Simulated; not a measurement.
System: HSiOBr, charge 0, singlet. HSiOBr (SMILES O[Si]Br).
B3LYP-D3(BJ)/def2-TZVP minimum from the program:
```xyz
4

Si    -0.1593    -0.9464     0.9416
Br     0.2855     0.8939    -0.3275
O     -0.8305    -1.9070    -0.2229
H     -1.1186    -2.7822     0.0625
```
Charge 0, spin multiplicity 1.

Total energies in def2-TZVPP, 18 correlated electrons, 20 frozen orbitals. UHF or UKS for unpaired electrons; spin-orbit terms are left out. Correlated methods leave the cores frozen (noble-gas shells, and filled d and f shells in the p block). No relativity. Spin-orbit terms, left out, reach several kcal/mol for Br and I, and more for heavier atoms.

```csv
method,program,energy (Eh),minus CCSDT(Q) (mEh)
HF,unnamed code,-2936.90531,548.19
MP2,unnamed code,-2937.40482,48.68
CCSD,unnamed code,-2937.42948,24.02
CCSD(T),unnamed code,-2937.45141,2.09
CCSDT(Q),unnamed code,-2937.45350,0.00
```

Rough core times of the program's runs on a shared machine: CCSD(T) under 20 s, CCSDT(Q) 40 min.
